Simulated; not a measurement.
Results of the Gaussian-basis code of the program.

A structure relaxed at PBE0-D4/def2-TZVP, charge 0, multiplicity 1:

```xyz
12

Cl   -2.221   -1.499    0.710
Si   -1.980    0.530    0.410
Si    0.247    0.824   -0.156
C     1.099   -0.607   -0.982
C     1.452   -0.434    0.495
H    -2.364    1.223    1.666
H    -2.920    0.944   -0.662
H     0.744    2.192   -0.435
H     0.512   -1.482   -1.241
H     1.882   -0.389   -1.701
H     1.088   -1.198    1.173
H     2.461   -0.105    0.721
```

(1) Give its formula and SMILES.

(2) Point group (tolerance 0.08 Å, 0.16 Å for H)?

(3) Summarise the bond lengths by kind.

## Answers

(1) C2H7ClSi2, `Cl[SiH2][SiH]1CC1`.

(2) Cs.

(3) 1 × Cl–Si 2.066 Å; 1 × Si–Si 2.316 Å; 3 × H–Si 1.482 to 1.485 Å; 2 × C–Si 1.860 Å; 1 × C–C 1.529 Å; 4 × C–H 1.085 Å.

Wall-clock time of a run on this molecule (12 atoms): PBE0-D4/def2-TZVP relaxation, 19 s. It ran on 4 threads of Intel Xeon 6975P-C. The host was shared, and the program was a development build.
